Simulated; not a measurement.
Reactions of C2H2ClFO2, SMILES `O=COC(F)Cl`.

Program: an electronic-structure code. Geometries: PBE0-D4/def2-TZVP. ΔE: electronic, gas phase. CCSD(T)/CBS is the MP2 limit (def2-TZVPP, def2-QZVPP) plus CCSD(T) − MP2 in def2-TZVPP, frozen cores. This one scheme is used for every species, atoms too. For atomizations the MP2-based limit and the directly extrapolated one differ by several kJ/mol either way, and by 10 to 25 for some Ge, Se and Sn compounds, so smaller differences from it don't rank the levels. Open shells (•) are unrestricted, without spin–orbit coupling. Spin–orbit coupling would lower the free atoms: a little for C, Cl, F, O. For Ge outer-core shells are correlated without core-valence functions, so the limit isn't a true one: a few kJ/mol of doubt a bond, and 10 to 20 or more in all where bonds break to atoms. Scalar relativity is left out up to krypton. One conformer a species, not always the lowest.

```csv
reaction,CCSD(T)/CBS(def2) (eV)
`O=COC(F)Cl` + `OC(F)(F)F` → `O=COC(F)(F)F` + `OC(F)Cl`,0.12
`O=COC(F)Cl` + `[NH2][GeH3]` → `O=C[NH][GeH3]` + `OC(F)Cl`,?
`O=COC(F)Cl` + H₂ → `O=COCF` + HCl,-0.87
`O=COC(F)Cl` + BH₃ → `BC(F)OC=O` + HCl,-0.56
`O=COC(F)Cl` → 2 C• + Cl• + F• + 2 H• + 2 O•,33.55
`O=COC(F)Cl` + `OCF` → `FCOC(F)Cl` + `O=CO`,?
`O=COC(F)Cl` + H–F → `FC(F)Cl` + `O=CO`,-0.08
```

Task: Fill in the missing values. (An estimate is asked.)

Result: Computed: `O=COC(F)Cl` + `[NH2][GeH3]` → `O=C[NH][GeH3]` + `OC(F)Cl`: -0.53 eV; `O=COC(F)Cl` + `OCF` → `FCOC(F)Cl` + `O=CO`: -0.16 eV.

Largest T1 diagnostic: 0.016, for `O=CO`.

Wall times of runs on species here (2 to 10 atoms): PBE0-D4/def2-TZVPP single point (16 runs), 0.05 to 3.3 s each; PBE0-D4/def2-TZVP vibrational analysis (14 runs), 0.15 s to 2.8 min each. They ran on 2 to 4 threads of various AMD EPYC, Arm Neoverse and Intel Xeon processors (where recorded). Some hosts were shared with other jobs. The program was a development build.
